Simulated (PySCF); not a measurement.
Species: C5H16OSi3.
Structure used (PBE0-D3(BJ)/def2-SVP), in Å, numbered top down from 1:
```xyz
25
C5H16OSi3 angstrom
C     -1.4320   -1.5766    0.8076
Si    -1.4657    0.2287    0.3025
C     -2.8960    1.1180    1.1125
C     -1.5455    0.3826   -1.5644
O     -0.0666    0.9722    0.8446
Si     1.5836    0.9503    0.7961
C      2.3109   -0.7754    1.1167
Si     2.5480   -0.9270   -0.7652
C      2.2713    0.9432   -0.9756
H     -1.3035   -1.6766    1.8969
H     -2.3739   -2.0777    0.5319
H     -0.6084   -2.1166    0.3152
H     -2.9010    2.1841    0.8375
H     -2.8234    1.0524    2.2092
H     -3.8592    0.6805    0.8063
H     -0.7061   -0.1460   -2.0417
H     -1.5050    1.4387   -1.8738
H     -2.4807   -0.0502   -1.9545
H      2.0737    2.0477    1.6823
H      1.6872   -1.5171    1.6357
H      3.2813   -0.7105    1.6376
H      1.4570   -1.7287   -1.4051
H      3.8647   -1.4656   -1.2291
H      3.2295    1.4870   -1.0389
H      1.6176    1.2944   -1.7869
```

A calculation gives these core lines: C 1s: 289.31 (area 2), 289.86 (area 3) eV; O 1s: 537.07 eV; Si 1s: 1846.13 (area 1), 1846.44 (area 1), 1846.70 (area 1) eV; Si 2p3/2: 106.31 (area 1), 106.48 (area 1), 106.72 (area 1) eV.

Level of theory: delta-SCF UKS SCAN, pcX-2 on the ionised atom, pcseg-1 elsewhere, spin-free X2C (PySCF 2.14.0). Isolated species at its PBE0-D3(BJ)/def2-SVP geometry (one conformer only).

(1) Which carbon gives which C 1s line?

(2) Order the silicon atoms by Si 1s binding energy.

(3) Order the silicon atoms by Si 2p3/2 binding energy.

## Answers

(1) 289.31 eV: C7/C9 (sp3 carbon bound to silicon); 289.86 eV: C1/C3/C4 (Si-methyl carbon). Lowest listed C 1s: C7/C9, bonded to 2 H and 2 Si. Highest, 0.55 eV above it: C1/C3/C4, bonded to 3 H and Si. Summing the Pauling electronegativity differences to the bonded atoms, each weighted by its formal bond order, gives -2.00 for the lowest site and -1.70 for the highest.

(2) 1846.13 eV: Si8 (SiH2 silicon); 1846.44 eV: Si2 (oxygen-bound silicon); 1846.70 eV: Si6 (oxygen-bound silicon). Lowest listed Si 1s: Si8, bonded to 2 C and 2 H. Highest, 0.57 eV above it: Si6, bonded to O, 2 C and H. Summing the Pauling electronegativity differences to the bonded atoms, each weighted by its formal bond order, gives +1.90 for the lowest site and +3.14 for the highest; the largest sum, +3.49, belongs to Si2, 0.26 eV below the top.

(3) 106.31 eV: Si8 (SiH2 silicon); 106.48 eV: Si2 (oxygen-bound silicon); 106.72 eV: Si6 (oxygen-bound silicon). Lowest listed Si 2p3/2: Si8, bonded to 2 C and 2 H. Highest, 0.41 eV above it: Si6, bonded to O, 2 C and H.

Bonded neighbours of each site: C1/C3/C4: 3 H and Si; Si2: O and 3 C; O5: 2 Si; Si6: O, 2 C and H; C7/C9: 2 H and 2 Si; Si8: 2 C and 2 H.

Problem. Express the binding energy of Si 1s of Si2 in atomic units and per mole.

Solution. 1846.44 eV = 67.8554 Eh = 178154 kJ/mol.

One atom of each set of topologically equivalent atoms was ionised and stands for the set; in this conformer not all members are related by symmetry, and their own values weren't computed. Spin–orbit and ligand-field terms were added within each 2p shell after the spin-free SCF. 2p1/2 minus 2p3/2 (ligand field included): Si 0.63 eV.

Hardware: an Arm Neoverse N1 with one thread, no GPU, on a shared host. Cost: 5.0 min of wall time, 1.1 GiB resident at most.
